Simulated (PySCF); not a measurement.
## Relaxation of singlet AtI₃

Level of theory: PBE0 in PySCF with At def2-SVP with ECP60, I def2-SVP with ECP28; scalar-relativistic core potentials, no spin–orbit coupling; density-fitted integrals. A (50,194) grid was used.

A hand-made T-shaped start, of C2v symmetry, held to at least that symmetry:

```xyz
4
charge 0 multiplicity 1, angstrom
At    0.0000    0.0000   -0.6435
I     0.0000    0.0000    2.1565
I     2.7983    0.0000   -0.5458
I    -2.7983    0.0000   -0.5458
```

**Question.** What does it relax to?

**Answer.** It ends at D3h with At–I 2.915 Å (×3); I–At–I 120.0° (×3) (after a last refinement on a finer grid). A frequency run shows a minimum. Other isomers or separated fragments may lie lower.

**Question.** How much energy is released, and in how many steps?

**Answer.** 50.5 kJ/mol in 12 steps.

No spin–orbit coupling is included, which matters more the heavier the element.

Cost: of two timed runs behind this (inputs of 4 atoms), the shorter took 41 s of wall time and the longer 74 s, on 2 threads of Arm Neoverse V1. The hosts were shared with other jobs.
